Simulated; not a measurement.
Reactions of `C=[CH][GeH2][OH]`.

Computed with an electronic-structure code on PBE0-D4/def2-TZVP structures; ΔE is electronic, products minus reactants. CCSD(T)/CBS is the MP2 limit (def2-TZVPP, def2-QZVPP) plus CCSD(T) − MP2 in def2-TZVPP, frozen cores. This one scheme is used for every species, atoms too. Functionals use def2-TZVPP. No spin–orbit coupling; open shells (•) take unrestricted orbitals. Spin–orbit coupling would lower the free atoms: a little for C, O; clearly for Ge. def2 core potentials past Kr. Bonds to Ge, Se, Sn are less sure, by a few kJ/mol each and by 10 to 20 or more in all where they break to atoms, as the def2 sets lack core-valence functions. Scalar relativity is left out up to krypton. Each species was taken in one conformer, which may not be the lowest.

| reaction | CCSD(T)/CBS(def2) (kJ/mol) |
| --- | --- |
| `C=[CH][GeH2][OH]` + `C[CH](C)[GeH3]` → `[OH][GeH2][GeH3]` + `C=CC(C)C` | -25 |
| `C=[CH][GeH2][OH]` + `C=C` → `C=[CH][GeH2][CH]=C` + H₂O | ? |
| `C=[CH][GeH2][OH]` → 2 C• + Ge• + 6 H• + O• | 3638 |
| `C=[CH][GeH2][OH]` + H₂ → `C=[CH][GeH3]` + H₂O | 4 |
| `C=[CH][GeH2][OH]` + `N=C[SeH]` → `C=C/N=C\[SeH]` + `[OH][GeH3]` | 23 |
| `C=[CH][GeH2][OH]` + NH₃ → `[NH2][GeH2][OH]` + `C=C` | -16 |
| `C=[CH][GeH2][OH]` + `C#[C][SnH3]` → `C#[C][GeH2][OH]` + `C=[CH][SnH3]` | 11 |
| `C=[CH][GeH2][OH]` → `C[CH2][Ge][OH]` | -48 |
| `C=[CH][GeH2][OH]` + `N[SiH](O)F` → `[OH][GeH2][NH][SiH](O)F` + `C=C` | ? |
| `C=[CH][GeH2][OH]` → `C=C` + `[OH][GeH]` | ? |

Problem. Fill in the missing values. (Estimate.)

Solution. Computed: `C=[CH][GeH2][OH]` + `C=C` → `C=[CH][GeH2][CH]=C` + H₂O: +36.3 kJ/mol; `C=[CH][GeH2][OH]` + `N[SiH](O)F` → `[OH][GeH2][NH][SiH](O)F` + `C=C`: -45.0 kJ/mol; `C=[CH][GeH2][OH]` → `C=C` + `[OH][GeH]`: +93.2 kJ/mol.

Largest T1 diagnostic: 0.016, for `[OH][GeH]`.

Wall-clock times of runs on species here (2 to 15 atoms): PBE0-D4/def2-TZVPP single point (21 runs), 0.05 to 10 s each on 2 to 4 threads, plus one NVIDIA H100 GPU for one of the runs; PBE0-D4/def2-TZVP vibrational analysis (16 runs), 0.15 s to 12 min each on 2 to 4 threads. They ran on various AMD EPYC, Arm Neoverse and Intel Xeon processors (where recorded). Some hosts and some GPUs were shared, so the times are rough. The program was a development build.
